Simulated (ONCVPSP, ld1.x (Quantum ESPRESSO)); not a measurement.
## Hardness and transferability of assorted potentials

Generated with ld1.x 7.5 (TM, RRKJ, ultrasoft, PAW), atompaw 4.2 or ONCVPSP 4.0.1. The cutoff is in Ry: for ld1.x and atompaw files where the sum of valence levels is converged to 10 mRy in a Bessel basis, for ONCV files where the hardest occupied wave has 1 mHa per electron of residual kinetic energy. The error is the largest all-electron minus pseudo excitation energy over each file’s own test configurations (ionisations up to +4, promotions, holes and added fractions of an electron), all of which were solved. The labels leave out finer settings (local radius, basis sizes, second energies), which also bear on the numbers. Spin-polarised tests are not counted. The rows are a selection from randomly drawn settings: files with unsolved tests, undetermined cutoffs or missed reference levels are left out.

A true bound ghost makes a file unfit for plane-wave use even where its test errors are small: the radial tests pick states by their node count and pass the ghost by.

| element | potential | cutoff (Ry) | largest error (meV) | bound ghosts |
| --- | --- | --- | --- | --- |
| N | ONCV, LDA (Perdew-Wang 92), scalar-relativistic, rc 1.05/1.65/1.55 (spd), local smoothed, core correction yes, reference 2s2 2p3, qcut 7.9/6.5/6.1, projectors 1/2/1 | 51 | +1113 | none |
| Al | ONCV, PBE, scalar-relativistic, rc 2.30/2.15 (sp), local smoothed, core correction yes, reference 3s2 3p0.5, qcut 3.3/4.1, projectors 2/2 | 10 | -107 | none |
| Sc | ONCV, PBE, fully relativistic, rc 1.85/1.75/2.85 (spd), local smoothed, core correction no, reference 3s2 3p6 3d1 4s1.5, qcut 7.4/8.9/6.3, projectors 2/2/3 | 37 | -8.4 | none |
| Tc | ONCV, Wu-Cohen, fully relativistic, rc 1.90/1.45/2.00/1.80 (spdf), local smoothed, core correction yes, reference 4s2 4p6 4d5 5s2, qcut 7.3/10.4/8/5.7, projectors 2/2/2/2 | 65 | -5.1 | none |
| Sb | TM, PBE, scalar-relativistic, rc 1.50/1.65/1.20 (spd), local s, core correction yes, reference 4d10 5s2 5p1.5 | 110 | +7.3 | p |
| Pt | TM, LDA (PZ), non-relativistic, rc 2.20/3.00/1.90/2.85 (spdf), local s, core correction yes, reference 5d9 6s0 6p1 | 40 | -1442 | none |

Q: Fill in the row for Po: TM semilocal, revPBE, scalar-relativistic, rc 1.35/1.65/1.40 (spd), local p, core correction yes, reference 5d10 6s2 6p3.

A: cutoff 120 Ry, largest error -31 meV, bound ghosts: none.

Q: Fill in the row for Ra: ONCV, LDA (Perdew-Wang 92), scalar-relativistic, rc 3.20/3.30/3.55 (spd), local smoothed, core correction yes, reference 6s2 6p6 7s1.5 7p0.5, qcut 4.5/5/2.5, projectors 2/2/1.

A: cutoff 10 Ry, largest error -278 meV, bound ghosts: none.

Run times: 8 timed runs behind this needed 1.5 to 7.5 s of wall time each (median 3.5 s), on one thread (processor not recorded).
